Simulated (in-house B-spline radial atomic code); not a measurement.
Excitations of neutral radon by several methods

Full response, energies in eV; labels give the largest channel, * marks a mixed state, a dash one above the method's threshold, and an imaginary frequency an unstable closed-shell reference. Computed with an all-electron radial atomic-structure program (B-spline basis): linear response of the closed shell [Xe] 4f14 5d10 6s2 6p6 with each method's own kernel (bare exchange for TDHF, static screening on G0W0 levels for BSE, the adiabatic kernel for functionals); scalar-relativistic (spin-free one-electron X2C), finite nucleus, no spin-orbit coupling, no double excitations, S, P, D and F terms only; shells from n = 4 respond. Only terms of natural parity with L up to 3 were computed.

Spin-orbit coupling is strong here, so these LS terms don't match observed levels.

```csv
method,6p → 7s 3P,6p → 7s 1P,α (bohr³)
TDHF,7.691,8.157,32.79
BSE on G0W0@HF,8.525,8.847,29.79
LDA VWN5,7.084,7.246,35.24
PBE,6.870,7.085,35.76
PBE0,7.312,7.566,34.31
B3LYP (VWN-RPA),7.125,7.306,34.87
CAM-B3LYP,7.331,7.539,34.12
LC-wPBE,7.714,8.037,33.28
wB97X,7.678,7.784,34.63
HSE06,7.307,7.569,34.55
BHandHLYP,7.520,7.740,33.55
BLYP,6.707,6.859,36.23
PBEsol,6.968,7.178,35.43
BP86,?,?,?
LDA exchange-only,?,?,?
B97-1,7.337,7.472,34.69
RPBE,6.773,6.979,35.91
OLYP,6.634,6.764,35.34
```

(1) What does LDA exchange-only give?

(2) What does BP86 give?

Results:

(1) 6p → 7s 3P: 6.234; 6p → 7s 1P: 6.488; α: 37.78 (eV, bohr³).

(2) 6p → 7s 3P: 7.018; 6p → 7s 1P: 7.200; α: 35.69 (eV, bohr³).

Run times: 14 timed runs behind this took 8.7 to 87 s of wall time each (median 12 s), on one thread of Arm Neoverse N1. The hosts were shared, so the times are rough.
